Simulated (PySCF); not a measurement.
Al2Br4Cl2, singlet, geometry from GFN2-xTB (such geometries of metal compounds can be far from the true shape); BLYP/def2-SVP (PySCF).

Here is a job for PySCF.
```python
from pyscf import gto, scf, dft

mol = gto.Mole()
mol.atom = '''
    Al    1.57595536    0.00517341    0.00804786
    Al   -1.57595536   -0.00517341   -0.00804786
    Cl   -0.00501825    1.56010127   -0.02019171
    Br    2.60933037   -0.00076430    2.00133907
    Br    2.62957257    0.01796212   -1.97458581
    Cl    0.00501825   -1.56010127    0.02019171
    Br   -2.62979808    0.05214538    1.97367844
    Br   -2.60910486   -0.06934319   -2.00043169
'''
mol.basis = 'def2-svp'
mol.verbose = 4
mol.build()

mf = dft.RKS(mol)
mf.xc = 'blyp'
mf.kernel()
mf.analyze()
```

**Question.** Predict the main parts of the log of this PySCF run.

**Answer.** 
```
PySCF version 2.14.0

[INPUT] verbose = 4
[INPUT] num. atoms = 8
[INPUT] num. electrons = 200
[INPUT] charge = 0
[INPUT] spin (= nelec alpha-beta = 2S) = 0
[INPUT] symmetry False subgroup None
[INPUT] Mole.unit = angstrom
[INPUT] Symbol           X                Y                Z      unit          X                Y                Z       unit  Magmom
[...]
nuclear repulsion = 2387.43129142295
number of shells = 80
number of NR pGTOs = 440
number of NR cGTOs = 200
basis = def2-svp
ecp = {}

******** <class 'pyscf.dft.rks.RKS'> ********
method = RKS
initial guess = minao
damping factor = 0
level_shift factor = 0
DIIS = <class 'pyscf.scf.diis.CDIIS'>
diis_start_cycle = 1
diis_space = 8
diis_damp = 0
SCF conv_tol = 1e-09
SCF conv_tol_grad = None
SCF max_cycles = 50
direct_scf = True
direct_scf_tol = 1e-13
XC library pyscf.dft.libxc version 7.1.2
    S. Lehtola, C. Steigemann, M. J. T. Oliveira, and M. A. L. Marques,  SoftwareX 7, 1–5 (2018)
XC functionals = blyp
    A. D. Becke,  Phys. Rev. A 38, 3098 (1988)
    C. Lee, W. Yang, and R. G. Parr,  Phys. Rev. B 37, 785 (1988)
    B. Miehlich, A. Savin, H. Stoll, and H. Preuss,  Chem. Phys. Lett. 157, 200 (1989)
radial grids:
    Treutler-Ahlrichs [JCP 102, 346 (1995); DOI:10.1063/1.469408] (M4) radial grids

becke partition: Becke, JCP 88, 2547 (1988); DOI:10.1063/1.454033
pruning grids: <function nwchem_prune>
grids dens level: 3
symmetrized grids: False
atomic radii adjust function: <function treutler_atomic_radii_adjust>
small_rho_cutoff = 0
Set gradient conv threshold to 3.16228e-05
Initial guess from minao.
tot grids = 157816
init E= -11697.2847258562
[...]
cycle= 1 E= -11700.6429357981  delta_E= -3.36  |g|= 0.505  |ddm|=  3.5
[...]
cycle= 2 E= -11700.5399584425  delta_E= 0.103  |g|= 0.719  |ddm|=  1.9
[...]
cycle= 3 E= -11700.7042281576  delta_E= -0.164  |g|= 0.197  |ddm|= 1.34
[...]
cycle= 4 E= -11700.7127455269  delta_E= -0.00852  |g|= 0.0217  |ddm|= 0.236
[...]
cycle= 5 E= -11700.7128637876  delta_E= -0.000118  |g|= 0.00761  |ddm|= 0.0422
[...]
cycle= 6 E= -11700.712880901  delta_E= -1.71e-05  |g|= 0.00158  |ddm|= 0.0129
[...]
cycle= 7 E= -11700.7128814485  delta_E= -5.47e-07  |g|= 0.000267  |ddm|= 0.00207
[...]
cycle= 8 E= -11700.7128814724  delta_E= -2.4e-08  |g|= 1.65e-05  |ddm|= 0.000443
[...]
cycle= 9 E= -11700.7128814725  delta_E= -7.28e-11  |g|= 7.98e-06  |ddm|= 3e-05
[...]
Extra cycle  E= -11700.7128814725  delta_E= -7.28e-12  |g|= 7.95e-06  |ddm|= 1.97e-05
converged SCF energy = -11700.7128814725
**** SCF Summaries ****
Total Energy =                      -11700.712881472516528
Nuclear Repulsion Energy =            2387.431291422949926
One-electron Energy =               -21039.667754523732583
Two-electron Energy =                 6951.523581628266584
Two-electron Coulomb Energy =         7410.942223474568891
DFT Exchange-Correlation Energy =     -459.418641846302251
HOMO-LUMO gap [eV] =                     5.464651345134434
**** MO energy ****
[...]
 ** Mulliken pop on meta-lowdin orthogonal AOs  **
 ** Mulliken pop  **
 ** Mulliken atomic charges  **
charge of    0Al =      0.63801
charge of    1Al =      0.63800
charge of    2Cl =     -0.14508
charge of    3Br =     -0.24646
charge of    4Br =     -0.24647
charge of    5Cl =     -0.14508
charge of    6Br =     -0.24646
charge of    7Br =     -0.24646
Dipole moment(X, Y, Z, Debye): -0.00004,  0.00001, -0.00001
```
